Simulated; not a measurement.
The mean radii <r> (bohr) of the occupied orbitals of an atom or ion are listed with their occupations. Method: Dirac Kohn-Sham, PBE, spin-unpolarised, spherical densities, point nucleus; computed with a radial shooting solver on a logarithmic mesh with Libxc functionals.

| orbital | occ. | <r> |
|---|---|---|
| 1s1/2 | 2 | 0.01257 |
| 2s1/2 | 2 | 0.05185 |
| 2p1/2 | 2 | 0.04168 |
| 2p3/2 | 4 | 0.05258 |
| 3s1/2 | 2 | 0.1335 |
| 3p1/2 | 2 | 0.1248 |
| 3p3/2 | 4 | 0.1431 |
| 3d3/2 | 4 | 0.1227 |
| 3d5/2 | 6 | 0.1280 |
| 4s1/2 | 2 | 0.2653 |
| 4p1/2 | 2 | 0.2598 |
| 4p3/2 | 1 | 0.2857 |

Name the element and its charge. Open shells, if any, fill j = l - 1/2 first.

Answer. Z = 97, berkelium, charge +64: Bk64+ in [Ar] 3d10 4s2 4p3. The 1s radius gives Z: for a bare nucleus <r> = (2 gamma + 1)/(2Z) with gamma = sqrt(1 - (Z/c)^2), 0.01244 bohr for Z = 97, and screening makes it slightly larger (0.01257 here). The occupations add up to 33, and the charge is Z minus that.

Run time: the run behind this took 0.09 s (wall time) on one thread (processor not recorded).
